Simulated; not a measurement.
The numbers below are computed, except where a source is named.
Problem. Species: the plutonium ion Pu57+. Configuration: [Kr] 4d1. Level of theory: Dirac Kohn-Sham, PBE, spin-unpolarised, spherical densities, point nucleus; open shells are shared between the two j in proportion to 2j + 1 (a radial shooting solver on a logarithmic mesh with Libxc functionals). Some entries of the table are withheld. Estimate them.

orbital  occ.  eigenvalue (eV)  r(max) (bohr)  <r> (bohr)
1s1/2       2        -125334.5       0.007793     0.01320
2s1/2       2        -26208.59        0.04691     0.05457
2p1/2       2        -25401.00        0.03329     0.04408
2p3/2       4        -21129.21        0.04248     0.05456
3s1/2       2        -8936.657         0.1317      0.1406
3p1/2       2              (1)            (2)      0.1318
3p3/2       4              (3)            (4)      0.1496
3d3/2       4        -7025.239         0.1068         (5)
3d5/2       6        -6817.983         0.1115         (6)
4s1/2       2        -4228.280            (7)      0.2822
4p1/2       2        -4070.671            (8)      0.2771
4p3/2       4        -3727.434            (9)      0.3030
4d3/2     0.4        -3493.077           (10)      0.2892
4d5/2     0.6        -3422.948           (11)      0.2962

Solution. 
(1) 3p1/2 eigenvalue (eV): -8582.408
(2) 3p1/2 r(max) (bohr): 0.1218
(3) 3p3/2 eigenvalue (eV): -7559.880
(4) 3p3/2 r(max) (bohr): 0.1395
(5) 3d3/2 <r> (bohr): 0.1285
(6) 3d5/2 <r> (bohr): 0.1338
(7) 4s1/2 r(max) (bohr): 0.2794
(8) 4p1/2 r(max) (bohr): 0.2736
(9) 4p3/2 r(max) (bohr): 0.3014
(10) 4d3/2 r(max) (bohr): 0.2836
(11) 4d5/2 r(max) (bohr): 0.2909

Run time: the run behind this took 0.14 s of wall time on one thread (processor not recorded).
